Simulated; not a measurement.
FK, singlet, at a GFN2-xTB geometry (such geometries of metal compounds can be far from the true shape).

The input:
Input:
```yaml
crystal:
  periodic: [false, false, false]
  atoms:
    - {symbol: K, position_ang: [-0.00000000, -0.00000000, -0.64992819]}
    - {symbol: F, position_ang: [0.00000000, 0.00000000, 1.37207062]}
basis:
  gaussian:
    orbitals: 6-31G__.json
hamiltonian:
  xc: pbe0
```
The basis file holds 6-31G** in the JSON format of the Basis Set Exchange.

Q: What does this run give for the number of basis functions, total energy?

A: 
```
Quantity                            Value
-------------------------  --------------
number of basis functions              50
total energy               -699.504042 Ha
```
